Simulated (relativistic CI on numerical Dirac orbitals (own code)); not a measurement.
**Md⁶⁷⁺: q coefficients and field-shift factors**

Method of calculation: Dirac-Coulomb-Breit CI, separate exchange-only KLI orbitals for each configuration, derivatives by finite differences, unscaled Slater integrals, QED left out (own radial code, finite nucleus).

CI space (outside the closed core [Ar] 3d10): 4s2 4p4, 4s2 4p3 4d, 4s 4p5, 4s2 4p2 4d2, 4p6, 4s2 4p3 4f, 4s 4p4 4d, 4s2 4p2 4f2. Levels of other configurations are missing.

With x = (α/α₀)² − 1 an excitation energy changes as ω = ω₀ + qx; K = 2q/ω₀ is the relative enhancement. Terms are leading LS components, so labels can repeat. The field-shift factor is F = δν/δ⟨r²⟩ for the transition from the lowest level.

Lowest level 4s2 4p4 3P_2.

```
           Level  ω₀ (cm⁻¹)   q (cm⁻¹)  F (GHz/fm²)
    4s2 4p4 1S_0     114040       4979         12.2
4s2 4p3 4d 3D°_2    2086440     154100          184
4s2 4p3 4d 3P°_0    2127264     156600          191
4s2 4p3 4d 3D°_1    2139926     163500          147
4s2 4p3 4d 3F°_3    2141063     157200          194
4s2 4p3 4d 3F°_4    2913254     999900          302
4s2 4p3 4d 3D°_2    2980927  1.027e+06          195
4s2 4p3 4d 3D°_3    3113513  1.022e+06          286
4s2 4p3 4d 3D°_1    3164733  1.027e+06          269
    4s2 4p4 3P_1    4130872  6.312e+06        -5680
4s2 4p2 4d2 3F_2    4179042   3.22e+06        -1820
    4s2 4p4 1D_2    4184102  3.409e+06        -3580
4s2 4p2 4d2 3P_0    4300926     346800          273
```

At this charge energies of transitions that change n are usually good to better than 1 %, and those within a shell (Δn = 0) to a few per cent.

Q: Which transition from the lowest level has the largest |K|?

A: 4s2 4p4 3P_1 at 4130872 cm⁻¹, K = 3.06.
